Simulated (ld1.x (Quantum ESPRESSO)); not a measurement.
## Scattering properties, ultrasoft potential for fermium

ld1.x (Quantum ESPRESSO) 7.5 input, shortened:

```
&input
   title='Fm', zed=100., rel=1, dft='PZ', iswitch=3,
   config='[Rn] 5f12 6d0 7s2 7p0'
 /
 &inputp
   pseudotype=3, tm=.true., lloc=-1, rcloc=2.05,
   nlcc=.false.,
   which_augfun='PSQ', rmatch_augfun_nc=.true.
 /
8
6S  1  0   2.00   0.00  1.70  2.25  0.0
7S  2  0   2.00   0.00  1.70  2.25  0.0
6P  2  1   6.00   0.00  2.20  2.80  0.0
7P  3  1   0.00   0.00  2.20  2.80  0.0
6D  3  2   0.00   0.00  2.25  2.45  0.0
6D  3  2   0.00   1.55  2.25  2.45  0.0
5F  4  3  12.00   0.00  0.65  0.90  0.0
5F  4  3   0.00   2.50  0.65  0.90  0.0
 &test
   configts(1)='5f12 6s2 6p6 6d0 7s2 7p0'
 /
```

The phase is arctan(r·u′/u) with u = r·R(r), unwrapped; energies in Ry, scanned from -6 to 5 Ry. A pole is an energy at which the radial function vanishes at the test radius. The pseudo phase is shifted by a multiple of π to meet the all-electron one at the reference energy, and phase errors are pseudo minus all-electron; the curves can meet again beyond the range given. Levels narrower than the energy grid can be missing from the lists of poles.

Question: For each channel, where are the poles, and over which energies does the pseudopotential scatter like the atom?

Answer:

```json
{"channel": "s", "radius (bohr)": "3.04", "reference energy (Ry)": "-0.31", "poles, all-electron": "-4.42, 1.77", "poles, pseudo": "-4.42, 1.78", "unbroken range about the reference energy with phases within 0.05 rad": "below 4.6", "phase error 1 Ry above the reference energy (rad)": "+0.000"}
{"channel": "p", "radius (bohr)": "3.04", "reference energy (Ry)": "-0.07", "poles, all-electron": "-1.72, 3.62", "poles, pseudo": "-1.72, 2.97", "unbroken range about the reference energy with phases within 0.05 rad": "-2.0 to 0.7", "phase error 1 Ry above the reference energy (rad)": "-0.135"}
{"channel": "d", "radius (bohr)": "3.04", "reference energy (Ry)": "-0.05", "poles, all-electron": "0.86", "poles, pseudo": "0.86", "unbroken range about the reference energy with phases within 0.05 rad": "the whole range", "phase error 1 Ry above the reference energy (rad)": "+0.000"}
{"channel": "f", "radius (bohr)": "3.04", "reference energy (Ry)": "-0.38", "poles, all-electron": "-0.34, 3.74", "poles, pseudo": "-0.34, 3.74", "unbroken range about the reference energy with phases within 0.05 rad": "the whole range", "phase error 1 Ry above the reference energy (rad)": "+0.000"}
```

The ghost test of this file was not conclusive. Its overlap operator is not positive definite in a basis up to 400 Ry (lowest eigenvalue p -0.27), so the file is unfit for use: the generalised eigenproblem breaks down once the basis is large enough, and its test numbers describe a broken file.

Phases in the d channel:

```tsv
E (Ry)	all-electron	pseudo
-6.00	1.435	1.435
-5.74	1.432	1.432
-5.48	1.429	1.429
-5.22	1.425	1.425
-4.96	1.421	1.421
-4.70	1.417	1.417
-4.44	1.412	1.412
-4.18	1.407	1.407
-3.92	1.402	1.401
-3.66	1.395	1.395
-3.40	1.388	1.388
-3.14	1.380	1.380
-2.88	1.371	1.371
-2.62	1.360	1.360
-2.36	1.348	1.348
-2.10	1.332	1.332
-1.84	1.313	1.313
-1.58	1.289	1.289
-1.32	1.255	1.255
-1.06	1.207	1.207
-0.80	1.128	1.128
-0.54	0.978	0.978
-0.28	0.592	0.592
-0.02	-0.446	-0.446
0.24	-1.174	-1.174
0.50	-1.422	-1.422
0.76	-1.539	-1.539
1.02	-1.613	-1.613
1.28	-1.670	-1.670
1.54	-1.722	-1.722
1.80	-1.776	-1.776
2.06	-1.843	-1.843
2.32	-1.934	-1.935
2.58	-2.082	-2.084
2.84	-2.367	-2.374
3.10	-2.967	-2.990
3.36	-3.727	-3.752
3.62	-4.145	-4.162
3.88	-4.343	-4.355
4.14	-4.452	-4.462
4.40	-4.521	-4.529
4.66	-4.568	-4.577
4.92	-4.604	-4.613
```

The run behind this took 6.5 s of wall time on one thread (processor not recorded).
